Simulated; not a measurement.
Reaction (formal exchange of groups at the Si–C bond): `CO[Si@H](O)C[Si@@H](Cl)OC` + `CC` → `CC[SiH](Cl)OC` + `CO[SiH](C)O`

Gas-phase electronic energies from the program, PBE0-D4/def2-TZVP geometries. CCSD(T)/CBS is the MP2 limit (def2-TZVPP, def2-QZVPP) plus CCSD(T) − MP2 in def2-TZVPP, frozen cores. This one scheme is used for every species. Functionals use def2-TZVPP. Each species was taken in one conformer, which may not be the lowest.

`CO[Si@H](O)C[Si@@H](Cl)OC`:

Cartesian coordinates in Å:
```
C 0.736 -2.150 1.790
O 0.628 -0.845 1.276
Si 1.594 -0.239 0.100
O 3.167 -0.153 0.580
C 0.964 1.476 -0.197
Si -0.877 1.580 -0.248
Cl -1.472 3.433 -0.955
O -1.395 0.427 -1.281
C -2.750 0.184 -1.584
H 1.652 -2.269 2.379
H 0.731 -2.900 0.990
H -0.119 -2.337 2.441
H 1.531 -1.122 -1.096
H 3.759 -0.843 0.280
H 1.373 1.857 -1.138
H 1.332 2.125 0.605
H -1.530 1.448 1.074
H -3.338 0.014 -0.676
H -2.803 -0.711 -2.206
H -3.186 1.024 -2.134
```

`CC`:

Cartesian coordinates in Å:
```
C -0.036 0.293 0.699
C 0.036 -0.293 -0.699
H -0.618 1.218 0.715
H -0.505 -0.402 1.400
H 0.960 0.526 1.086
H 0.618 -1.218 -0.715
H 0.505 0.402 -1.400
H -0.960 -0.526 -1.085
```

`CC[SiH](Cl)OC`:

Cartesian coordinates in Å:
```
C -1.900 0.245 -1.726
C -0.530 -0.287 -1.315
Si -0.005 0.226 0.385
Cl -1.362 -0.474 1.780
O 1.466 -0.412 0.681
C 2.185 -0.237 1.882
H -1.931 1.338 -1.701
H -2.683 -0.119 -1.058
H -2.158 -0.066 -2.740
H 0.246 0.059 -2.008
H -0.508 -1.381 -1.353
H 0.018 1.699 0.578
H 1.691 -0.751 2.712
H 3.181 -0.663 1.747
H 2.289 0.824 2.136
```

`CO[SiH](C)O`:

```xyz
13

C     0.908    1.791   -0.772
O     0.757    0.728    0.136
Si   -0.481   -0.346    0.074
C    -0.253   -1.500    1.495
O    -0.474   -1.233   -1.315
H     1.676    2.467   -0.390
H     1.225    1.430   -1.757
H    -0.022    2.360   -0.889
H    -1.761    0.423    0.113
H     0.675   -2.064    1.376
H    -0.200   -0.949    2.437
H    -1.080   -2.211    1.553
H    -0.969   -0.897   -2.061
```

| level | ΔE (kJ/mol) |
| --- | --- |
| PBE-D4 | 16.7 |
| SCS-MP2/def2-TZVPP | 17.9 |
| SCS-MP2/def2-QZVPP | 17.2 |
| HF/CBS(def2) | 14.9 |

Problem. What does CCSD(T)/CBS give? (Estimate.)

Solution. Computed: +17.2 kJ/mol. The listed levels differ from it by -0.5, 0.7, 0.0, -2.3 kJ/mol.

Largest T1 diagnostic among the species: 0.011.

The D4 term adds +5.6 kJ/mol with B3LYP and +3.7 kJ/mol with PBE0; it sums over pairs of atoms, weighted by their polarisabilities, and B3LYP, whose exchange is more repulsive, gets the larger term.

B3LYP here is the variant with VWN-RPA as its local correlation; programs differ in this.

CCSD(T)/CBS has its own doubt, a few kJ/mol and more with outer-core shells, so smaller differences from it don't rank the levels.

Wall times of runs on species here (8 to 20 atoms): PBE0-D4/def2-TZVPP single point (4 runs), 0.65 to 38 s each on 2 to 4 threads, plus one NVIDIA H100 GPU for 3 of the runs; PBE-D4/def2-TZVPP single point (4 runs), 0.75 to 16 s each on 2 to 4 threads, plus one NVIDIA H100 GPU for 3 of the runs; MP2/def2-QZVPP single point (3 runs), 6.5 to 16 s each on one NVIDIA H100 GPU, with 2 to 4 threads; PBE0-D4/def2-TZVP vibrational analysis, 20 s on 2 threads; PBE0-D4/def2-TZVP relaxation (4 runs), 2.7 to 61 s each on 2 to 4 threads, plus one NVIDIA H100 GPU for 3 of the runs; CCSD(T)/def2-QZVPP single point, 4.8 min on 2 threads. The processor was AMD EPYC 7R13 (where recorded). Some hosts and some GPUs were shared, and the program was a development build.
